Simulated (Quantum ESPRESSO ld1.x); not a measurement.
Values are calculated unless marked as measured or tabulated.
Species: the radon ion Rn3+. Configuration: [Hg] 6p3.

Code: ld1.x of Quantum ESPRESSO 7.5. Model: scalar-relativistic Kohn-Sham, LDA (Slater exchange, Perdew-Zunger correlation), spin-polarised, spherical densities, point nucleus; open shells are filled with parallel spins first.

Energy parts (eV):
| part | energy |
|---|---|
| total | -640614.0 |
| kinetic | 735043.2 |
| electron-nucleus | -1605534.2 |
| Hartree | 240936.5 |
| exchange-correlation | -11059.5 |

Orbitals (lengths in bohr, moments of r in powers of bohr; r(90%) holds 90 % of the orbital's charge):
orbital  occ.  eigenvalue (eV)  r(90%)      <r^2>      <r>
1s up       1         -98609.2  0.0277  0.0003151  0.01504
1s down     1         -98609.2  0.0277  0.0003151  0.01504
2s up       1         -17983.5  0.0985   0.004752  0.06325
2s down     1         -17983.4  0.0985   0.004752  0.06325
2p up       3         -15253.5  0.0948   0.004121  0.05801
2p down     3         -15253.4  0.0948   0.004121  0.05801
3s up       1         -4433.96   0.240    0.03049   0.1632
3s down     1         -4433.91   0.240    0.03049   0.1632
3p up       3         -3662.47   0.248    0.03199   0.1660
3p down     3         -3662.40   0.248    0.03199   0.1660
3d up       5         -2923.83   0.233    0.02653   0.1506
3d down     5         -2923.77   0.233    0.02653   0.1506
4s up       1         -1080.28   0.511     0.1436   0.3568
4s down     1         -1080.20   0.511     0.1436   0.3568
4p up       3         -827.735   0.552     0.1657   0.3819
4p down     3         -827.642   0.552     0.1656   0.3819
4d up       5         -550.737   0.592     0.1834   0.3990
4d down     5         -550.635   0.592     0.1834   0.3989
4f up       7         -248.605   0.639     0.1963   0.4072
4f down     7         -248.496   0.639     0.1962   0.4071
5s up       1         -233.298    1.09     0.6596   0.7678
5s down     1         -233.067    1.09     0.6592   0.7676
5p up       3         -159.256    1.25     0.8511   0.8700
5p down     3         -158.992    1.24     0.8490   0.8691
5d up       5         -77.6683    1.58      1.316    1.073
5d down     5         -77.1613    1.57      1.298    1.067
6s up       1         -52.0715    2.52      3.515    1.776
6s down     1         -50.2380    2.51      3.475    1.764
6p up       3         -35.7149    3.07      5.168    2.152
6p down     0         -33.6412    3.10      5.222    2.159

The highest occupied level is 6p up at -35.715 eV. The density falls to 0.001 e/bohr^3 at r = 3.76 bohr. Spin moment in Bohr magnetons: 3. Summed over all electrons, <r^2> = 48.40 bohr^2, which gives a Langevin (diamagnetic) susceptibility term of -38.3 x 10^-6 cm^3/mol.

Time and hardware: the calculation behind this took 0.91 s on one thread (processor not recorded).
